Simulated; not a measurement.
Te+, configuration [Kr] 4d10 5s2 5p3.

All-electron calculation, Dirac Kohn-Sham, BLYP, spin-unpolarised, spherical densities, point nucleus; open shells fill j = l - 1/2 first. Program: a radial shooting solver on a logarithmic mesh with Libxc functionals.

Energy parts (hartree):
total: -6797.14176
kinetic: 7189.10859
electron-nucleus: -16495.56901
Hartree: 2685.78687
exchange-correlation: -176.46821

Orbitals (lengths in bohr, moments of r in powers of bohr):
orbital  occ.  eigenvalue (hartree)     <r^2>  small-component weight
1s1/2       2             -1162.024  0.001048                3.66e-02
2s1/2       2             -178.4073   0.01688                7.80e-03
2p1/2       2             -167.1850   0.01250                7.83e-03
2p3/2       4             -157.0927   0.01379                7.45e-03
3s1/2       2             -35.74862    0.1186                2.29e-03
3p1/2       2             -31.13470    0.1133                2.24e-03
3p3/2       4             -29.25422    0.1216                2.13e-03
3d3/2       4             -21.11213    0.1030                2.01e-03
3d5/2       6             -20.71884    0.1054                1.98e-03
4s1/2       2              -6.34608    0.6609                6.44e-04
4p1/2       2              -4.76035    0.7329                5.82e-04
4p3/2       4              -4.40217    0.7865                5.50e-04
4d3/2       4              -1.87386     1.094                4.06e-04
4d5/2       6              -1.81978     1.122                3.97e-04
5s1/2       2              -0.85022     4.675                1.06e-04
5p1/2       2              -0.51604     6.742                7.37e-05
5p3/2       1              -0.48200     7.322                6.79e-05

The highest occupied level is 5p3/2 at -13.116 eV. For comparison, the ionisation energy in NIST's Atomic Spectra Database is 18.6 eV (measured). In exact Kohn-Sham theory the highest level is minus the ionisation energy, but local and semilocal functionals leave it too shallow, through self-interaction and a potential that decays too fast; potentials with the right tail come closer. Summed over all electrons, <r^2> = 49.30 bohr^2, which gives a Langevin (diamagnetic) susceptibility term of -39 x 10^-6 cm^3/mol.

Beside tabulated values, note that spin-unpolarised runs miss the spin-polarisation part of the exchange energy of open shells.

Time and hardware: the run behind this took 0.24 s on one thread (processor not recorded).
